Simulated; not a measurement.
All-electron atom: K+ in [He] 2s2 2p5 3s2 3p6 4f1 (not the ground configuration).

Calculated with a radial shooting solver on a logarithmic mesh with Libxc functionals: scalar-relativistic Kohn-Sham, PBE, spin-polarised, spherical densities, point nucleus; open shells are filled with parallel spins first.

Energy parts (hartree):
part                       energy
total                  -590.75019
kinetic                 594.39261
electron-nucleus      -1387.01706
Hartree                 233.55706
exchange-correlation    -31.68280

Orbitals (lengths in bohr, moments of r in powers of bohr):
| orbital | occ. | eigenvalue (hartree) | <1/r> |
|---|---|---|---|
| 1s up | 1 | -131.9071 | 18.72 |
| 1s down | 1 | -131.8151 | 18.73 |
| 2s up | 1 | -14.75744 | 3.881 |
| 2s down | 1 | -14.58997 | 3.867 |
| 2p up | 3 | -12.18541 | 3.789 |
| 2p down | 2 | -11.99395 | 3.776 |
| 3s up | 1 | -2.08589 | 1.184 |
| 3s down | 1 | -2.07184 | 1.178 |
| 3p up | 3 | -1.43962 | 1.070 |
| 3p down | 3 | -1.42606 | 1.063 |
| 3d up | 0 | -0.50139 | 0.7871 |
| 3d down | 0 | -0.49431 | 0.7738 |
| 4s up | 0 | -0.41039 | 0.3849 |
| 4f up | 1 | -0.09596 | 0.1298 |

The highest occupied level is 4f up at -2.611 eV. The configuration is held as typed, so some empty levels lie below it. The density falls to 0.001 e/bohr^3 at r = 3.05 bohr. Spin moment in Bohr magnetons: 2. Summed over all electrons, <r^2> = 97.33 bohr^2, which gives a Langevin (diamagnetic) susceptibility term of -77.1 x 10^-6 cm^3/mol.

Run time: the run behind this needed 0.2 s on one thread (processor not recorded).
